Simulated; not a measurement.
The numbers below are computed, except where a source is named.
Question: Pa II, configuration [Rn] 5f2 7s2 (the NIST ground configuration). Level of theory: scalar-relativistic Kohn-Sham, B86b exchange with PBE correlation, spin-polarised, spherical densities, point nucleus; open shells are filled with parallel spins first (spin-orbit coupling, left out, can overturn this in heavy ions) (a radial shooting solver on a logarithmic mesh with Libxc functionals). Some entries of the table are withheld. Estimate them.

| orbital | occ. | eigenvalue (eV) | <1/r> (bohr^-1) |
|---|---|---|---|
| 1s down | 1 | -113070.4 | 120.7 |
| 1s up | 1 | -113070.4 | 120.7 |
| 2s up | 1 | -21058.15 | 28.41 |
| 2s down | 1 | -21058.15 | 28.41 |
| 2p up | 3 | -17548.73 | 23.82 |
| 2p down | 3 | -17548.73 | 23.82 |
| 3s up | 1 | -5301.549 | 10.48 |
| 3s down | 1 | -5301.396 | 10.48 |
| 3p up | 3 | -4325.100 | 9.182 |
| 3p down | 3 | -4324.942 | 9.182 |
| 3d up | 5 | -3466.656 | 8.530 |
| 3d down | 5 | -3466.534 | 8.530 |
| 4s up | 1 | -1346.195 | 4.565 |
| 4s down | 1 | -1346.093 | 4.565 |
| 4p up | 3 | -1027.261 | 4.023 |
| 4p down | 3 | -1027.178 | 4.023 |
| 4d up | 5 | -702.3044 | 3.633 |
| 4d down | 5 | -702.2154 | 3.633 |
| 4f up | 7 | -356.1347 | 3.287 |
| 4f down | 7 | -355.9892 | 3.287 |
| 5s up | 1 | -302.0973 | 2.045 |
| 5s down | 1 | -301.5763 | 2.047 |
| 5p up | 3 | -204.4693 | 1.764 |
| 5p down | 3 | -203.7462 | 1.766 |
| 5d up | 5 | -100.7853 | 1.455 |
| 5d down | 5 | -99.8231 | 1.458 |
| 6s up | 1 | -53.4775 | 0.8738 |
| 6s down | 1 | -52.3400 | 0.8710 |
| 6p up | 3 | -29.9746 | 0.6992 |
| 6p down | 3 | -29.0579 | 0.6939 |
| 5f up | 2 | -9.9748 | (1) |
| 7s up | 1 | -9.8657 | 0.3360 |
| 7s down | 1 | -9.6427 | 0.3314 |
| 5f down | 0 | -8.9321 | (2) |
| 6d up | 0 | -8.8480 | (3) |
| 6d down | 0 | -8.4152 | (4) |
| 7p up | 0 | (5) | 0.2539 |
| 7p down | 0 | (6) | 0.2504 |

Answer: 
(1) 5f up <1/r> (bohr^-1): 0.8722
(2) 5f down <1/r> (bohr^-1): 0.8623
(3) 6d up <1/r> (bohr^-1): 0.4382
(4) 6d down <1/r> (bohr^-1): 0.4275
(5) 7p up eigenvalue (eV): -5.7559
(6) 7p down eigenvalue (eV): -5.6452

The run behind this took 0.45 s of wall time on one thread (processor not recorded).
